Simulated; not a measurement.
Ca IV, 17 electrons, occupied as [Ne] 3s2 3p4.5 3d0.5 (fractional occupations, a model configuration).

Calculated with a radial shooting solver on a logarithmic mesh with Libxc functionals: scalar-relativistic Kohn-Sham, PBE, spin-polarised, spherical densities, point nucleus; open shells are filled with parallel spins first.

Energy parts (eV):
total: -18430.089
kinetic: 18557.547
electron-nucleus: -43187.618
Hartree: 7152.933
exchange-correlation: -952.951

Orbitals (lengths in bohr, moments of r in powers of bohr; <r^-3> diverges for s and p1/2):
orbital  occ.  eigenvalue (eV)  <r^-3>
1s up       1        -3988.417       -
1s down     1        -3987.959       -
2s up       1        -451.4020       -
2s down     1        -450.8715       -
2p up       3        -372.0700   187.6
2p down     3        -371.3897   187.6
3s up       1         -81.1908       -
3s down     1         -78.3909       -
3p up       3         -61.4361   21.96
3p down   1.5         -58.7517   21.72
3d up     0.5         -32.4064   1.662
3d down     0         -30.1404   1.614

The highest occupied level is 3d up at -32.406 eV. Summed over all electrons, <r^2> = 12.81 bohr^2, which gives a Langevin (diamagnetic) susceptibility term of -10.1 x 10^-6 cm^3/mol. Spin moment in Bohr magnetons: 2.

The run behind this took 0.17 s on one thread of Arm Neoverse N1. The host was shared, so the time is rough.
